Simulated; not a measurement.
## Nudged elastic band run: CH$_{3}$BrN$_{2}$

Input:

```yaml
crystal:
  periodic: [false, false, false]
  atoms:
    - { symbol: "N", position_ang: [-1.095648, 0.930532, -0.441845] }
    - { symbol: C, position_ang: [-0.386034, -0.091351, -0.26788] }
    - { symbol: "N", position_ang: [0.839905, -0.24862, 0.304322] }
    - { symbol: Br, position_ang: [-1.038389, -1.77307, -0.937397] }
    - { symbol: H, position_ang: [-0.660996, 1.770846, -0.053779] }
    - { symbol: H, position_ang: [1.224826, 0.520597, 0.837425] }
    - { symbol: H, position_ang: [1.177536, -1.176934, 0.513455] }
basis:
  gaussian: { orbitals: def2-SVP }
hamiltonian:
  xc: pbe0
  dispersion: d4
neb:
  order_check: false
  images: 8
  f_tol: 0.05
  max_iterations: 60
  initial_path: idpp
  climbing: false
  final_atoms:
    - { symbol: "N", position_ang: [-1.07774186, 0.93648832, -0.47235201] }
    - { symbol: C, position_ang: [-0.39991767, -0.09626422, -0.24378307] }
    - { symbol: "N", position_ang: [0.73534508, -0.2842376, 0.48486298] }
    - { symbol: Br, position_ang: [-1.02001206, -1.76686008, -0.96784553] }
    - { symbol: H, position_ang: [-0.66766183, 1.76877771, -0.04234164] }
    - { symbol: H, position_ang: [1.23772101, -1.156808, 0.40915625] }
    - { symbol: H, position_ang: [1.25346733, 0.53090387, 0.78660402] }
```

Command:

```bash
$ dft run input.yaml --threads 1 --pin off --max-ram 2048MiB --backend cpu --events-out ev --progress --plain --runs-dir out
```

Output, in part (warnings, iteration lines, the closing report on the highest movable image, with atoms numbered from 0):

```
NEB end point (image 0): max|allowed force component| = 8.991e-3 eV/Å (the criterion of neb.relax_end_points is 1.000e-2)
NEB end point (image 9): max|allowed force component| = 5.287e-3 eV/Å (the criterion of neb.relax_end_points is 1.000e-2)
NEB iter   1: max|band force component| = 1.131e0 eV/Å  barrier→ = 0.6932 eV  barrier← = 0.6932 eV  Δτ_max = 0.1246 Å  (264 SCF iters)
NEB iter   2: max|band force component| = 3.892e-1 eV/Å  barrier→ = 0.5821 eV  barrier← = 0.5821 eV  Δτ_max = 0.0498 Å  (244 SCF iters)
NEB iter   3: max|band force component| = 2.145e-1 eV/Å  barrier→ = 0.5640 eV  barrier← = 0.5640 eV  Δτ_max = 0.0210 Å  (246 SCF iters)
NEB iter   4: max|band force component| = 1.972e-1 eV/Å  barrier→ = 0.5586 eV  barrier← = 0.5586 eV  Δτ_max = 0.1855 Å  (253 SCF iters)
NEB iter   5: max|band force component| = 9.406e-1 eV/Å  barrier→ = 0.4084 eV  barrier← = 0.4084 eV  Δτ_max = 0.0899 Å  (237 SCF iters)
NEB iter   6: max|band force component| = 7.459e-1 eV/Å  barrier→ = 0.3396 eV  barrier← = 0.3396 eV  Δτ_max = 0.0972 Å  (236 SCF iters)
NEB iter   7: max|band force component| = 4.963e-1 eV/Å  barrier→ = 0.3159 eV  barrier← = 0.3159 eV  Δτ_max = 0.0997 Å  (242 SCF iters)
NEB iter   8: max|band force component| = 4.173e-1 eV/Å  barrier→ = 0.3090 eV  barrier← = 0.3090 eV  Δτ_max = 0.0972 Å  (240 SCF iters)
NEB iter   9: max|band force component| = 3.175e-1 eV/Å  barrier→ = 0.3068 eV  barrier← = 0.3068 eV  Δτ_max = 0.0996 Å  (246 SCF iters)
NEB iter  10: max|band force component| = 2.984e-1 eV/Å  barrier→ = 0.3074 eV  barrier← = 0.3074 eV  Δτ_max = 0.0733 Å  (250 SCF iters)
NEB iter  11: max|band force component| = 8.707e-2 eV/Å  barrier→ = 0.3059 eV  barrier← = 0.3059 eV  Δτ_max = 0.0070 Å  (247 SCF iters)
NEB iter  12: max|band force component| = 5.768e-2 eV/Å  barrier→ = 0.3059 eV  barrier← = 0.3059 eV  Δτ_max = 0.0117 Å  (200 SCF iters)
NEB iter  13: max|band force component| = 2.536e-2 eV/Å  barrier→ = 0.3055 eV  barrier← = 0.3055 eV  Δτ_max = 0.0000 Å  (420 SCF iters)
Total energy: -74087.46956658 eV, -2722.6642882815 hartree
Atom 0 at    -1.411133     0.622086    -0.084344 Å, force    -0.002113    -0.010862     0.007352 eV/Å
Atom 1 at    -0.342425     0.003946    -0.284645 Å, force    -0.002456     0.002074     0.002909 eV/Å
Atom 2 at     0.808180     0.001366     0.517990 Å, force     0.008478     0.019873    -0.009902 eV/Å
Atom 3 at    -0.243019    -1.097663    -1.877491 Å, force     0.009095     0.015041    -0.015431 eV/Å
Atom 4 at    -1.308868     1.175474     0.773262 Å, force    -0.006823    -0.009767     0.006853 eV/Å
Atom 5 at     1.640198     0.136698    -0.055012 Å, force     0.012298    -0.035472    -0.025678 eV/Å
Atom 6 at     0.918266    -0.909905     0.964542 Å, force    -0.018479     0.019113     0.033897 eV/Å
Dipole moment:     0.491033    -0.056935     0.367237 e Å
```

The run converged. No image climbed, so the highest image needn't sit at the top of the path.

Final band (atoms are numbered from 1 in the order of the input):

```
image  path coordinate (Å)  energy (kcal/mol)  dihedral N1–C2–N3–H7 (°)
    0                 0.00                0.0                       168
    1                 0.42                0.7                      -179
    2                 0.84                3.2                       169
    3                 1.26                5.7                       153
    4                 1.68                7.0                       133
    5                 2.10                7.0                       110
    6                 2.52                5.7                        85
    7                 2.94                3.2                        58
    8                 3.36                0.7                        31
    9                 3.78                0.0                       -12
```

Run time: 6.7 min on 1 thread of Intel(R) Xeon(R) Processor @ 2.70GHz, with other jobs on the host, peak memory 0.2 GiB.
